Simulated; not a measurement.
Problem. The mean radii <r> (bohr) of the occupied orbitals of an atom or ion are listed with their occupations. Calculated with a radial shooting solver on a logarithmic mesh with Libxc functionals: scalar-relativistic Kohn-Sham, r2SCAN, spin-polarised, spherical densities, finite nucleus; meta-GGA in the generalised Kohn-Sham scheme; Fermi nuclear charge, rms radius of each element as measured or else 0.836 A^(1/3) + 0.57 fm.

orbital  occ.      <r>
1s down     1  0.01181
1s up       1  0.01181
2s up       1  0.04949
2s down     1  0.04949
2p up       3  0.04751
2p down     3  0.04751
3s up       1   0.1280
3s down     1   0.1280
3p up       3   0.1345
3p down     3   0.1345
3d up       5   0.1231
3d down     5   0.1231
4s up       1   0.2744
4s down     1   0.2744
4p up       3   0.2995
4p down     3   0.2995
4d up       5   0.3093
4d down     5   0.3093
4f up       7   0.2983
4f down     7   0.2983
5s up       1   0.5524
5s down     1   0.5510
5p up       3   0.6200
5p down     3   0.6186
5d up       5   0.6931
5d down     5   0.6923
6s up       1    1.038
6s down     1    1.042
5f up       4   0.8054

Name the element and its charge. Open shells, if any, are filled with parallel spins first.

Solution. Z = 101, mendelevium, charge +17: Md17+ in [Hg] 5f4. The 1s radius gives Z: for a bare nucleus <r> = (2 gamma + 1)/(2Z) with gamma = sqrt(1 - (Z/c)^2), 0.01164 bohr for Z = 101, and screening makes it slightly larger (0.01181 here). The occupations add up to 84, and the charge is Z minus that.

Time and hardware: the calculation behind this took 0.36 s of wall time on one thread (processor not recorded).
